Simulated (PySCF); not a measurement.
Several species in one continuum solvent.

All values: wB97X-D/def2-SVPD (PySCF, non-relativistic), each on one gas-phase PBE0-D3(BJ)/def2-SVP geometry that isn't relaxed in the solvent. The solvent is an IEF-PCM continuum (Bondi radii, 1.10 Å for H, scaled by 1.2). Specific hydrogen bonds and non-electrostatic terms are outside this model.

Task: Order them by E(solvent) − E(gas) in chloroform (ε = 4.711), most negative first (kcal/mol).
A. `[CH3:1][O:2][C:3]1=[CH:4][C:5](=[O:6])[CH:7]=[CH:8][C:9]1=[O:10]` with C1–O2–C3–C4 179°
B. `[O:1]=[CH:2][O:3][c:4]1[cH:5][cH:6][c:7]([OH:8])[cH:9][cH:10]1` with O1–C2–O3–C4 0°, C2–O3–C4–C5 -2°, C6–C7–O8–H 1°
C. `[BH3-:1][N+:2]([CH3:3])([CH3:4])[CH2:5][CH:6]([F:7])[F:8]` with B1–N2–C5–C6 50°, N2–C5–C6–F7 67°
D. `[CH2:1]=[C:2]([CH3:3])[C@@H:4]1[BH:5][CH2:6][CH2:7][CH2:8]1` with C1–C2–C4–B5 -112°, C2–C4–B5–C6 -148°, C4–B5–C6–C7 -10°, B5–C6–C7–C8 30°, C6–C7–C8–C4 -39°

Result: C (-6.3), B (-6.1), A (-5.5), D (-1.7).

```json
{"SMILES": "[BH3-][N+](C)(C)CC(F)F", "charge": "0", "ΔE (kcal/mol)": "-6.3", "polarisation term (kcal/mol)": "-7.2", "HOMO shift (eV)": "-0.17", "dipole gas (D)": "4.31", "dipole solvent (D)": "5.27", "atoms": "20", "lowest singlet, gas (eV)": "7.98", "lowest singlet, solvent (eV)": "8.15"}
{"SMILES": "O=COc1ccc(O)cc1", "charge": "0", "ΔE (kcal/mol)": "-6.1", "polarisation term (kcal/mol)": "-6.7", "HOMO shift (eV)": "+0.04", "dipole gas (D)": "0.97", "dipole solvent (D)": "1.15", "atoms": "16", "lowest singlet, gas (eV)": "5.01", "lowest singlet, solvent (eV)": "4.99"}
{"SMILES": "COC1=CC(=O)C=CC1=O", "charge": "0", "ΔE (kcal/mol)": "-5.5", "polarisation term (kcal/mol)": "-6.1", "HOMO shift (eV)": "+0.09", "dipole gas (D)": "2.53", "dipole solvent (D)": "3.23", "atoms": "16", "lowest singlet, gas (eV)": "2.96", "lowest singlet, solvent (eV)": "3.04"}
{"SMILES": "C=C(C)[C@@H]1BCCC1", "charge": "0", "ΔE (kcal/mol)": "-1.7", "polarisation term (kcal/mol)": "-1.8", "HOMO shift (eV)": "-0.01", "dipole gas (D)": "0.90", "dipole solvent (D)": "1.18", "atoms": "21", "lowest singlet, gas (eV)": "5.28", "lowest singlet, solvent (eV)": "5.36"}
```

The polarisation term is half the interaction of the solute with the induced surface charges. Singlets are vertical TDDFT energies (frozen core, non-equilibrium response), the lowest in each medium.

Note: wB97X-D ran without an empirical dispersion term, which enters the total energy and its gradient alone.

Cost: 8 timed runs behind this (TDDFT wB97X-D/def2-SVPD; inputs of 16 to 21 atoms) took 61 s to 15 min of wall time each (median 2.2 min), on one thread of various Arm Neoverse and Intel Xeon processors (where recorded). Some hosts were shared with other jobs.
